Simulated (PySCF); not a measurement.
Compound: Ga(NCO)3, C3GaN3O3.
Cartesian coordinates in Å at the PBE0-D3(BJ)/def2-SVP level; atoms count from 1:
```
atom  x, y, z in Å
Ga1   -0.026   -0.015   -0.024
N2     1.764    0.006   -0.047
C3     2.963   -0.022   -0.051
O4     4.129   -0.044   -0.056
N5    -0.930    1.530   -0.038
C6    -1.426    2.622   -0.019
O7    -1.918    3.679   -0.004
N8    -0.906   -1.572    0.001
C9    -1.483   -2.621    0.084
O10   -2.043   -3.641    0.159
```

Level of theory: PySCF, TDDFT PBE0/def2-SVPD, vertical, gas phase, core orbitals frozen in the response. The PBE0/def2-SVPD calculation is non-relativistic and has no spin–orbit coupling, an omission that weighs most on gallium.

Ground-to-excited transition dipoles (e·a0, same axes as the geometry; the sign carries no meaning), for the states with f of 0.002 or more among the lowest 12:

| state | E (eV) | μx | μy | μz |
| --- | --- | --- | --- | --- |
| S4 | 6.197 | -1.125 | 0.266 | 0.015 |
| S5 | 6.211 | 0.263 | 1.181 | -0.027 |
| S6 | 6.684 | 0.003 | -0.128 | 0.001 |
| S10 | 7.060 | 0.524 | -0.109 | -0.004 |
| S11 | 7.082 | 0.114 | 0.429 | -0.005 |
| S12 | 7.576 | -0.011 | -0.012 | -0.581 |

(1) What oscillator strength does each state have?

(2) Which bond between heavy atoms lies closest to the direction of the S5 transition dipole?

(3) What angle do the transition dipoles of S10 and S11 make?

(4) How is the summed strength of these states shared among x, y and z?

(5) What peak molar absorption coefficient would the strongest computed level give as a lone Gaussian band 0.3 eV wide at half height?

Results:

(1) f = (2/3) ΔE |μ|² with ΔE in hartree (27.2114 eV).

```
state  |μ|² (au)  |μ| (D)      f
   S4      1.336     2.94  0.203
   S5      1.464     3.08  0.223
   S6      0.016     0.32  0.003
  S10      0.286     1.36  0.050
  S11      0.197     1.13  0.034
  S12      0.338     1.48  0.063
```

(2) C9–O10, N8–C9 and Ga1–N8, at 16° from it; next N5–C6 and C6–O7 at 37°.

(3) |cos θ| = |μa·μb| / (|μa| |μb|) = 0.05, so θ ≈ 87° (taken between 0 and 90°, since the signs are arbitrary).

(4) (2/3) Σ ΔE μα² gives 0.252 for x, 0.260 for y and 0.063 for z, 0.575 in all.

(5) ε(max) = 2.175×10⁸ f / FWHM, with the width in cm⁻¹. S5: 2.175×10⁸ × 0.2227 / 2420 ≈ 20000 L mol⁻¹ cm⁻¹.

Hardware: Arm Neoverse V2, one thread (shared host). Cost: 66 s wall (with the writing of density and orbital grids), 0.96 GiB resident at most.
